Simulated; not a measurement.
`C[O][Zr]([CH3])([Cl])[Cl]` + `CC(C)(C)N` → `C[O][Zr]([Cl])([Cl])[NH]C(C)(C)C` + CH₄  (ligand exchange at a Zr–C bond)

Gas-phase electronic energies from the program, PBE0-D4/def2-TZVP geometries. CCSD(T)/CBS adds triple-zeta CCSD(T) − MP2 to the extrapolated MP2 energy (def2 sets, frozen cores). This one scheme is used for every species. DFT in def2-TZVPP. def2 core potentials past Kr. For Zr outer-core shells are correlated without core-valence functions, which leaves a few kJ/mol of doubt a bond. Each species was taken in one conformer, which may not be the lowest.

| level | ΔE (kJ/mol) | difference from CCSD(T)/CBS |
| --- | --- | --- |
| LDA (SPW92) | -122.5 | 2.4 |
| revPBE-D4 | -126.4 | -1.5 |
| r2SCAN0-D4 | -122.0 | 2.9 |
| PBE-QIDH | -123.1 | 1.8 |
| BLYP | -113.2 | 11.7 |
| LC-ωPBE | -113.6 | 11.3 |
| HF/def2-SVP | -121.5 | 3.4 |
| SCS-MP2/def2-TZVPP | -132.2 | -7.3 |
| CCSD(T)/def2-TZVPP | -130.3 | -5.4 |
| MP2/CBS(def2) | -131.6 | -6.7 |
| CCSD(T)/CBS | -124.9 | 0 |

Largest T1 diagnostic among the species: 0.015.

In def2-TZVPP, CCSD(T) changes the Hartree–Fock value by −21.0 kJ/mol (the triples alone add −5.6 kJ/mol) and MP2 changes it by −27.6 kJ/mol. The D4 term adds −15.3 kJ/mol with B3LYP and −9.6 kJ/mol with PBE0; it sums over pairs of atoms, weighted by their polarisabilities, and B3LYP, whose exchange is more repulsive, gets the larger term.

B3LYP here is the variant with VWN-RPA as its local correlation; programs differ in this.

CCSD(T)/CBS has its own doubt, a few kJ/mol and more with outer-core shells, so smaller differences from it don't rank the levels.

Wall-clock times of runs on species here (5 to 23 atoms): CCSD(T)/def2-SVP single point (4 runs), 0.2 to 10 s each on 2 to 4 threads, plus one NVIDIA H100 GPU for 2 of the runs; PBE0-D4/def2-TZVP vibrational analysis (3 runs), 1.7 s to 5.1 min each on 2 to 4 threads, plus one NVIDIA H100 GPU for one of the runs. The processor was AMD EPYC 7R13 (where recorded). Some hosts and some GPUs were shared, and the program was a development build.
